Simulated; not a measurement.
`BOC([SiH3])Br` + `C=C(F)Cl` → `B/C=C(\F)Cl` + `OC([SiH3])Br` at 298.15 K and 1 bar (formal exchange of groups at a B–O bond).

Calculated with an electronic-structure code (gas phase, PBE0-D4/def2-TZVP geometries, no zero-point term in ΔE). CCSD(T)/CBS is the MP2 limit (def2-TZVPP, def2-QZVPP) plus CCSD(T) − MP2 in def2-TZVPP, frozen cores. For Br outer-core shells are correlated without core-valence functions, which leaves a few kJ/mol of doubt a bond. Scalar relativity is left out up to krypton. One conformer a species, not always the lowest.

```csv
species,CCSD(T)/CBS energy (Eh),H − E (kJ/mol),S (J/(mol·K))
`BOC([SiH3])Br`,-3004.03561,203.0,365.6
`C=C(F)Cl`,-636.83922,105.6,281.9
`B/C=C(\F)Cl`,-662.22491,139.9,312.6
`OC([SiH3])Br`,-2978.61414,169.0,332.8
```

H − E and S are ideal-gas, rigid-rotor, harmonic terms from PBE0-D4/def2-TZVP, for one conformer and one mirror image of each species. 1 Eh = 2625.50 kJ/mol, R = 8.31446 J/(mol·K).

**Question.** By hand: ΔE, ΔH, ΔS and ΔG.

**Answer.** ΔE = (-662.22491) + (-2978.61414) − (-3004.03561) − (-636.83922) = 0.03578 Eh = 93.9 kJ/mol. Δ(H − E) = 139.9 + 169.0 − 203.0 − 105.6 = 0.3, so ΔH = 94.2 kJ/mol. ΔS = 312.6 + 332.8 − 365.6 − 281.9 = -2.1 J/(mol·K). ΔG = 94.2 − 298.15 × (-2.1)/1000 = 94.8 kJ/mol.

**Question.** By hand: the equilibrium constant, and the temperature at which ΔG would vanish if ΔH and ΔS stayed fixed.

**Answer.** log₁₀ K = −ΔG/(RT ln 10) = -16.6. ΔH and −TΔS have one sign here, so there is no such temperature. One of them is within its doubt of zero, so this could turn.

The number of gas molecules stays the same, so ΔS is small and ΔH decides. A doubt of 5 kJ/mol in ΔE shifts log₁₀ K by 0.9 here. Other conformers and mirror images would add mixing entropy, several J/(mol·K) or more a flexible species. These are equilibria of isolated gas molecules and say nothing of rates. Largest T1 diagnostic: 0.012 (customary marks: 0.02 for closed shells, 0.045 for open ones).

Wall times of runs on species here (6 to 11 atoms): PBE0-D4/def2-TZVPP single point (4 runs), 2.8 to 3.6 s each; MP2/def2-QZVPP single point (4 runs), 19 to 26 s each; PBE0-D4/def2-TZVP relaxation (4 runs), 24 s to 1.7 min each; CCSD(T)/def2-TZVPP single point (4 runs), 21 s to 4.4 min each; PBE0-D4/def2-TZVP vibrational analysis (4 runs), 73 s to 3 min each. They ran on 2 to 4 threads of Arm Neoverse V1 or Arm Neoverse V2 (where recorded). Some hosts were shared with other jobs. The program was a development build.
